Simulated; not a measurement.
A set of 12 reactions (isomerisation), with CCSD(T)/CBS values in kJ/mol:

```json
{"reaction": "`[CH3][AlH][CH]1CC1` → `CC/C=[CH]/[AlH2]`", "ΔE": "4.5"}
{"reaction": "`C=C[CH2][GeH3]` → `[CH3][GeH]1[CH2][CH2]1`", "ΔE": "15.7"}
{"reaction": "`OC(F)(S)[SiH2]Cl` → `O[Si](F)(Cl)CS`", "ΔE": "-425.8"}
{"reaction": "`B/C=[CH]/[AlH][SiH3]` → `[AlH2]/[CH]=C/B[SiH3]`", "ΔE": "24.5"}
{"reaction": "`O=C[SiH2][SiH3]` → `[SiH3]C1O[SiH2]1`", "ΔE": "-29.0"}
{"reaction": "`C=[C]([SiH3])[GeH3]` → `C1[CH2][GeH2][SiH2]1`", "ΔE": "-49.0"}
{"reaction": "`C1NP[SiH2]1` → `P[SiH]1CN1`", "ΔE": "14.5"}
{"reaction": "`C=[C]([AlH2])S` → `[CH2]1C[S][AlH]1`", "ΔE": "-158.4"}
{"reaction": "`FCBCF` → `CCB(F)F`", "ΔE": "-453.8"}
{"reaction": "`[CH3][AlH][SiH2][SbH2]` → `C[SiH]([AlH2])[SbH2]`", "ΔE": "8.4"}
{"reaction": "`CC[SiH2]C#N` → `NC1=C[SiH2]C1`", "ΔE": "84.3"}
{"reaction": "`FC#CCCCl` → `FC1=CCC1Cl`", "ΔE": "-96.3"}
```

Program: an electronic-structure code. Geometries: PBE0-D4/def2-TZVP. ΔE: electronic, gas phase. CCSD(T)/CBS is the MP2 limit (def2-TZVPP, def2-QZVPP) plus CCSD(T) − MP2 in def2-TZVPP, frozen cores. Double bonds are as drawn, so ΔE can hold a change between cis and trans. DFT in def2-TZVPP. B3LYP here is the variant with VWN-RPA as its local correlation; programs differ in this. def2 core potentials past Kr. For Ge, Sb outer-core shells are correlated without core-valence functions, which leaves a few kJ/mol of doubt a bond. Scalar relativity is left out up to krypton. One conformer a species, not always the lowest.

Q: Give the mean, mean absolute and largest difference (level minus CCSD(T)/CBS, kJ/mol) for: PBE-D4, r2SCAN-D4, PBE0-D4, B3LYP-D4, ωB97M-V, PBE, r2SCAN, B3LYP, HF/def2-TZVPP, CCSD/def2-TZVPP, MP2/def2-QZVPP, SCS-MP2/def2-QZVPP, HF/CBS(def2), MP2/CBS(def2). (Best estimate.)

A: Computed: 
```
             level  mean  mean absolute  largest
            PBE-D4   1.5           13.9     41.0
         r2SCAN-D4  -1.7            8.0    -23.8
           PBE0-D4  -2.7           12.9    -38.3
          B3LYP-D4   6.6            9.1     16.9
           ωB97M-V   0.7            5.1     11.7
               PBE   2.1           14.0     42.0
            r2SCAN  -1.7            8.0    -23.5
             B3LYP   7.5           10.2     18.2
     HF/def2-TZVPP  12.0           18.3     40.3
   CCSD/def2-TZVPP   2.8            3.5     12.3
    MP2/def2-QZVPP  -5.3            7.7    -16.3
SCS-MP2/def2-QZVPP   1.0            4.8     16.3
      HF/CBS(def2)  11.6           18.5     41.1
     MP2/CBS(def2)  -6.1            8.5    -18.1
```

The largest T1 diagnostic in the set is 0.016, for `O=C[SiH2][SiH3]` (customary mark 0.02).

CCSD(T)/CBS is a level of theory with its own doubt, and the functionals carry their triple-zeta basis error, so these figures describe this set and don't rank the functionals.

Wall-clock times of runs on species here (9 to 14 atoms): PBE-D4/def2-TZVPP single point (24 runs), 1.6 to 7 s each; B3LYP-D4/def2-TZVPP single point (24 runs), 2 to 8 s each; B97M-V/def2-TZVPP single point (14 runs), 4.1 to 14 s each; wB97M-V/def2-TZVPP single point (24 runs), 5.5 to 17 s each; PBE0-D4/def2-TZVP relaxation (24 runs), 12 s to 2.9 min each; PBE0-D4/def2-TZVP vibrational analysis (14 runs), 81 s to 4 min each. They ran on 2 to 4 threads of various AMD EPYC, Arm Neoverse and Intel Xeon processors (where recorded). Some hosts were shared, and the program was a development build.
